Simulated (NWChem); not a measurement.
C₂HCl₂ cation

```xyz
5

Cl    -0.2604    -2.0801     0.0000
C      0.2423    -0.6028     0.0000
C      0.6787     0.6211     0.0000
Cl    -0.3247     1.9803     0.0000
H      1.7781     0.7557     0.0000
```
Atoms are numbered in this order, from 1.

All runs: NWChem. Pople sets run with spherical d functions. Coordinates come from a PBE0/def2-SVP optimisation. Level: PBE0/6-31G* with SMD (1 M gas to 1 M solution), gas-phase geometry. Reactions with the solvent are ignored.

For solvent water:

| Quantity | Result |
|---|---|
| solvation free energy (kcal/mol) | -57.1 |
| cavity-dispersion-structure term (kcal/mol) | 3.1 |

### Question
How do the values read with solvent ethyl acetate instead?

### Answer
| Item | Value |
|---|---|
| solvation free energy (kcal/mol) | -51.3 |
| cavity-dispersion-structure term (kcal/mol) | -0.7 |
